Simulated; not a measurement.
Reactions of `N[SiH2][SiH](O)S`.

Calculated with an electronic-structure code (gas phase, PBE0-D4/def2-TZVP geometries, no zero-point term in ΔE). CCSD(T)/CBS adds triple-zeta CCSD(T) − MP2 to the extrapolated MP2 energy (def2 sets, frozen cores). This one scheme is used for every species, atoms too. Double bonds are as drawn, so ΔE can hold a change between cis and trans. DFT in def2-TZVPP. Open shells (•) are unrestricted, without spin–orbit coupling. Spin–orbit coupling would lower the free atoms: a little for O, S, Si. One conformer a species, not always the lowest.

| reaction | ωB97M-V (kJ/mol) | CCSD(T)/CBS(def2) (kJ/mol) |
| --- | --- | --- |
| `N[SiH2][SiH](O)S` + H–F → `O[SiH](F)S` + `N[SiH3]` | -166 | -158 |
| `N[SiH2][SiH](O)S` + CH₃OH → `CO[SiH](O)S` + `N[SiH3]` | -124 | -119 |
| `N[SiH2][SiH](O)S` + H–F → `N[SiH2][SiH](F)S` + H₂O | -44 | -42 |
| `N[SiH2][SiH](O)S` + H₂S → `O[SiH](S)S` + `N[SiH3]` | -74 | -72 |
| `N[SiH2][SiH](O)S` + `C/N=C\N` → `C[SiH](O)S` + `N/C=N/[SiH2]N` | -163 | -157 |
| `N[SiH2][SiH](O)S` + `[AlH2][SH]` → `N[SiH2][S][AlH2]` + `O[SiH2]S` | -87 | -85 |
| `N[SiH2][SiH](O)S` → 7 H• + N• + O• + S• + 2 Si• | 3994 | 3990 |
| `N[SiH2][SiH](O)S` + `N[SiH](N)F` → `N[SiH2]N[SiH](N)F` + `O[SiH2]S` | -87 | -84 |
| `N[SiH2][SiH](O)S` + `N=C(F)S` → `N=C(F)S[SiH2]N` + `O[SiH2]S` | -82 | -79 |
| `N[SiH2][SiH](O)S` + `N[SiH](N)Cl` → `N[SiH2]N[SiH](N)Cl` + `O[SiH2]S` | -90 | -86 |

Largest T1 diagnostic: 0.014, for `N=C(F)S`.

Wall times of runs on species here (2 to 14 atoms): PBE0-D4/def2-TZVPP single point (22 runs), 0.15 to 5.5 s each on 2 to 4 threads, plus one NVIDIA H100 GPU for 2 of the runs; PBE0-D4/def2-TZVP vibrational analysis (16 runs), 0.8 s to 6.3 min each on 2 to 4 threads. They ran on various AMD EPYC, Arm Neoverse and Intel Xeon processors (where recorded). Some hosts and some GPUs were shared with other jobs. The program was a development build.
